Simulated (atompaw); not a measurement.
# PBE PAW (atompaw) dataset for Bi, scalar-relativistic all-electron reference.

bismuth (Bi), PAW, made with atompaw 4.2.0.5 (PBE, scalar-relativistic). Core [Kr] 4d10 4f14, reference 5s2 5p6 5d10 6s2 6p1 (charge +2). Waves: 5s (bound): rc 1.55 bohr; 6s (bound): rc 1.65 bohr; 5p (bound): rc 1.45 bohr; 6p (bound): rc 1.65 bohr; 5d (bound): rc 1.45 bohr; 5d channel at -1.05 Ry: rc 1.65 bohr. Local part: ultrasoft scheme with l = 3 at 0 Ry, radius 1.20 bohr. Core correction: smooth core density matched at 1.25 bohr. Augmentation charge: sinc compensation charge, radius 1.55 bohr; PAW radius 1.65 bohr; waves and projectors: custom rrkj vanderbiltortho.

All-electron outer shells of the reference configuration (PBE, scalar-relativistic, ld1.x):

```json
{"shell": "5s", "level (eV)": "-175.36", "outermost node (bohr)": "0.44", "outermost maximum (bohr)": "0.77"}
{"shell": "4f", "level (eV)": "-170.21", "outermost node (bohr)": "–", "outermost maximum (bohr)": "0.34"}
{"shell": "5p", "level (eV)": "-113.42", "outermost node (bohr)": "0.48", "outermost maximum (bohr)": "0.86"}
{"shell": "5d", "level (eV)": "-44.53", "outermost node (bohr)": "0.51", "outermost maximum (bohr)": "1.03"}
{"shell": "6s", "level (eV)": "-30.71", "outermost node (bohr)": "0.98", "outermost maximum (bohr)": "1.83"}
{"shell": "6p", "level (eV)": "-19.19", "outermost node (bohr)": "1.14", "outermost maximum (bohr)": "2.27"}
```

Q: Does the generator finish with these settings?

A: No. atompaw 4.2.0.5 stopped with "atompaw: The overlap operator has at least one negative eigenvalue!": the overlap operator built from these waves and projectors is not positive definite.

The atompaw run behind this lasted 9.5 s of wall time on one thread (processor not recorded).
